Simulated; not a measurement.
Gas-phase electronic energies from the program, PBE0-D4/def2-TZVP geometries. CBS: MP2 limit from def2 TZ/QZ plus the TZ coupled-cluster correction, frozen cores. This one scheme is used for every species. DFT in def2-TZVPP. One conformer a species, not always the lowest.

Reaction (formal hydrolysis of the Si–Cl bond): `C=C[Si](N)(O)Cl` + H₂O → `C=C[Si](N)(O)O` + HCl

`C=C[Si](N)(O)Cl`:

Z-matrix (Å, degrees):
```
Si
C 1 1.848
O 1 1.638 2 114.5
N 1 1.704 2 108.9 3 122.1
Cl 1 2.060 2 107.3 3 -113.6
C 2 1.331 1 123.0 3 -103.3
H 2 1.088 1 118.4 3 76.1
H 3 0.959 1 115.8 2 58.0
H 4 1.008 1 118.4 2 -168.1
H 4 1.008 1 119.4 2 52.0
H 6 1.086 2 121.5 1 -0.4
H 6 1.087 2 122.2 1 179.5
```

H₂O:

```xyz
3

O    -0.300   -0.182   -0.168
H     0.089   -0.367    0.689
H     0.211    0.549   -0.521
```

`C=C[Si](N)(O)O`:

```xyz
13

C    -0.421    1.397    1.541
C    -0.428    0.092    1.284
Si    0.111   -0.636   -0.330
N     0.004    0.593   -1.517
O     1.659   -1.200   -0.374
O    -0.816   -1.975   -0.526
H    -0.102    2.120    0.795
H    -0.729    1.802    2.501
H    -0.755   -0.586    2.071
H    -0.847    1.124   -1.614
H     0.451    0.465   -2.411
H     2.350   -0.539   -0.311
H    -0.478   -2.656   -1.109
```

HCl:

Cartesian coordinates in Å:
```
Cl 0.008 -0.232 -0.596
H -0.008 0.232 0.596
```

CCSD(T)/CBS gives -0.3 kcal/mol.

Question: Another level gave -0.5 kcal/mol. Which?
A. PBE0-D4/def2-TZVPP
B. HF/def2-TZVPP
C. CCSD(T)/def2-TZVPP
D. r2SCAN-D4/def2-TZVPP

Answer: D. r2SCAN-D4 -0.5, CCSD(T)/def2-TZVPP -1.7, PBE0-D4 0.7, HF/def2-TZVPP -2.8 kcal/mol.

Largest T1 diagnostic among the species: 0.011.

In def2-TZVPP, CCSD(T) changes the Hartree–Fock value by +1.1 kcal/mol (the triples alone add +0.4 kcal/mol) and MP2 changes it by +2.4 kcal/mol. The D4 term adds +0.9 kcal/mol with B3LYP and +0.5 kcal/mol with PBE0; it sums over pairs of atoms, weighted by their polarisabilities, and B3LYP, whose exchange is more repulsive, gets the larger term.

B3LYP here is the variant with VWN-RPA as its local correlation; programs differ in this.

CCSD(T)/CBS has its own doubt, a few kJ/mol and more with outer-core shells, so smaller differences from it don't rank the levels.

Wall times of runs on species here (2 to 13 atoms): PBE0-D4/def2-TZVP vibrational analysis (2 runs), 0.8 to 1.5 s each on 2 threads; PBE0-D4/def2-TZVPP single point (4 runs), 0.2 to 4.2 s each on 2 threads, plus one NVIDIA H100 GPU for 2 of the runs; CCSD(T)/def2-TZVPP single point (4 runs), 0.25 to 26 s each on 2 threads, plus one NVIDIA H100 GPU for 2 of the runs; PBE0-D4/def2-TZVP relaxation (4 runs), 0.65 to 54 s each on 2 threads, plus one NVIDIA H100 GPU for 2 of the runs. The processor was AMD EPYC 7R13 (where recorded). Some hosts and some GPUs were shared, so the times are rough. The program was a development build.
